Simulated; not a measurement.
H2OSi, SMILES `O[SiH]` (charge 0, multiplicity 1).

Cartesian coordinates (Å):
```xyz
4

O     -0.6860    -0.3627    -0.0515
Si     0.5806     0.6961     0.0929
H     -1.5513     0.0527    -0.0056
H      1.6567    -0.3861    -0.0358
```
Charge 0, spin multiplicity 1.

Problem. Give the natural occupations of the active orbitals, the CASSCF energy and the corrected energy for frozen-core SC-NEVPT2@CASSCF(2e,2o)/cc-pVTZ // PBE0-D3(BJ)/def2-TZVP.

Solution. 
| Quantity | Result |
|---|---|
| natural occupations | 1.92, 0.08 |
| CASSCF energy | -365.0137 Ha |
| corrected energy | -365.3407 Ha |
